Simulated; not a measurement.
Values are calculated unless marked as measured or tabulated.
Ionisation of the dubnium ion Db2+, [Rn] 5f14 6d2 7s1, to Db3+, [Rn] 5f14 6d2, under several functionals. Non-relativistic Kohn-Sham, spin-unpolarised, spherical densities, point nucleus; a radial shooting solver on a logarithmic mesh with Libxc functionals.

functional	E(Db2+) (hartree)	Exc (hartree)	IE (eV)	-e(HOMO) (eV)	<r> HOMO (bohr)	IE error (eV)
exchange-only B88	-35124.9784	-536.1311	19.183	15.966	3.341	-3.917
Tao-Mo meta-GGA	-35126.9419	-538.1092	19.478	16.454	3.325	-3.622
TASK exchange with Perdew-Wang LDA correlation	-35127.1139	-538.3602	17.789	15.849	3.391	-5.311
exchange-only r2SCAN	-35123.3799	-534.5753	18.415	15.532	3.404	-4.685
LDA (Slater exchange, Perdew-Wang correlation)	-35117.9782	-529.0934	20.116	16.941	3.281	-2.984
OLYP	-35142.3282	-553.8316	19.558	16.186	3.351	-3.542

NIST Atomic Spectra Database: 23 eV (theoretical). Closest: LDA (Slater exchange, Perdew-Wang correlation). The Delta-SCF values span 2.33 eV, the total energies 24.35 hartree. The highest occupied level is 7s. Relativity is left out here, which matters for elements this heavy. Spin polarisation and multiplet splitting are left out, so open shells lie too high by an amount that depends on their filling.

Beside tabulated values, note that spin-unpolarised runs miss the spin-polarisation part of the exchange energy of open shells.

Timing: 12 timed runs behind this took 0.17 to 0.2 s of wall time each (median 0.18 s), on one thread (processor not recorded).
